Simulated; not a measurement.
NiI2(THF)2 (C8H16I2NiO2). Total charge 0; triplet. Geometry r2SCAN-D4/def2-SVP, basis def2-TZVP.

```xyz
29

Ni   -1.2383    0.5599    0.7362
I    -1.9457   -0.9826    2.6157
I    -1.9900    2.7585   -0.2700
O    -0.9664   -0.6864   -0.8110
C    -2.1972   -1.0042   -1.5234
C    -2.0011   -2.4284   -2.0175
C    -1.1236   -3.0299   -0.9170
C    -0.1693   -1.8886   -0.6206
H    -2.3301   -0.2481   -2.3105
H    -3.0330   -0.9295   -0.8052
H    -2.9584   -2.9542   -2.1483
H    -1.4715   -2.4358   -2.9854
H    -1.7261   -3.2495   -0.0198
H    -0.6014   -3.9486   -1.2234
H     0.2168   -1.8717    0.4088
H     0.6707   -1.8487   -1.3369
O     0.7441    0.7886    0.9354
C     1.1292    1.4796    2.1591
C     2.3896    2.2450    1.7904
C     2.1422    2.5752    0.3164
C     1.5173    1.2893   -0.1908
H     1.2535    0.7202    2.9444
H     0.3038    2.1579    2.4395
H     2.5299    3.1361    2.4200
H     3.2808    1.6041    1.9010
H     1.4165    3.4002    0.2226
H     3.0559    2.8466   -0.2333
H     0.8264    1.4194   -1.0364
H     2.2753    0.5255   -0.4403
```

| run | HOMO (eV) | LUMO (eV) |
| --- | --- | --- |
| A | -8.50 | -0.76 |
| B | -5.35 | -3.90 |
| C | -6.32 | -2.78 |
| D | -8.80 | -0.93 |
| E | -4.70 | -4.05 |
| F | -4.86 | -4.21 |

In the def2 sets I takes a core potential; there is no spin–orbit coupling. LC-ωPBE has ω = 0.4 bohr⁻¹. Single mean-field runs in def2-TZVP are fitted with def2-universal-jkfit.

HOMO and LUMO are taken over both spins.

Problem. The runs used BLYP, LC-ωPBE, PBE, PBE0, r2SCAN, ωB97X-V. Estimate which is which.

Solution. A ωB97X-V (range-separated); B r2SCAN (0 % exact exchange); C PBE0 (25 % exact exchange); D LC-ωPBE (range-separated); E BLYP (0 % exact exchange); F PBE (0 % exact exchange). Exact exchange lowers occupied and raises empty levels; among semilocal functionals meta-GGAs tend to open the gap a little, and such runs are hard to tell apart. The gap grows from 0.64 eV (BLYP) to 7.87 eV (LC-ωPBE).

Run times: 6 timed runs behind this (inputs of 29 atoms) took 26 to 47 s of wall time each (median 30 s), on one NVIDIA H100 GPU, with 2 threads of AMD EPYC 7R13. For example: LC-wPBE/def2-TZVP single point, 29 s; r2SCAN-D4/def2-TZVP single point, 31 s; wB97X-V/def2-TZVP single point, 47 s. Launch command: `dft run in.yaml --threads 2 --pin off --events-out ev --progress --plain --max-ram 32768MiB --backend cuda --devices 0, --max-vram 18GiB`. The times give a sense of scale, and aren't a controlled comparison. The hosts and some GPUs were shared, and the program was a development build.
